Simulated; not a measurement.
Reaction (formal exchange of groups at a C–C bond): `Cc1cccc(C(=O)O)c1` + `CC` → `CCc1cccc(C)c1` + `O=CO`

Calculated with an electronic-structure code (gas phase, PBE0-D4/def2-TZVP geometries, no zero-point term in ΔE). CCSD(T)/CBS adds triple-zeta CCSD(T) − MP2 to the extrapolated MP2 energy (def2 sets, frozen cores). This one scheme is used for every species. Functionals use def2-TZVPP. B3LYP here is the variant with VWN-RPA as its local correlation; programs differ in this. One conformer a species, not always the lowest.

```csv
level,ΔE (kcal/mol),difference from CCSD(T)/CBS
LDA (SPW92),9.4,2.0
PBE-D4,8.1,0.7
r2SCAN-D4,9.4,2.0
PBE0-D4,8.3,0.9
B3LYP-D4,8.3,0.9
CAM-B3LYP-D4,8.5,1.1
ωB97M-V,8.0,0.6
B2PLYP,8.3,0.9
B3LYP,9.1,1.7
CAM-B3LYP,9.0,1.6
CCSD/def2-SVP,8.2,0.8
MP2/def2-TZVPP,6.9,-0.5
CCSD/def2-TZVPP,7.3,-0.1
CCSD(T)/def2-TZVPP,7.4,0.0
SCS-MP2/def2-QZVPP,6.8,-0.6
MP2/CBS(def2),6.9,-0.5
CCSD(T)/CBS,7.4,0
```

Largest T1 diagnostic among the species: 0.016.

The D4 term adds −0.7 kcal/mol with B3LYP and −0.5 kcal/mol with PBE0; it sums over pairs of atoms, weighted by their polarisabilities, and B3LYP, whose exchange is more repulsive, gets the larger term. In def2-TZVPP, CCSD(T) changes the Hartree–Fock value by −1.6 kcal/mol (the triples alone add +0.1 kcal/mol) and MP2 changes it by −2.1 kcal/mol. At CCSD(T), def2-SVP lies +0.8 kcal/mol from the extrapolated value and def2-TZVPP −0.0 kcal/mol.

CCSD(T)/CBS has its own doubt, a few kJ/mol and more with outer-core shells, so smaller differences from it don't rank the levels.

Wall times of runs on species here (5 to 21 atoms): CCSD(T)/def2-SVP single point (4 runs), 0.5 to 4.1 s each on 2 threads, plus one NVIDIA H100 GPU for 2 of the runs; CCSD(T)/def2-QZVPP single point (2 runs), 4.8 to 8 min each on 2 threads. They ran on AMD EPYC or AMD EPYC 7R13 (where recorded). Some hosts and some GPUs were shared with other jobs. The program was a development build.
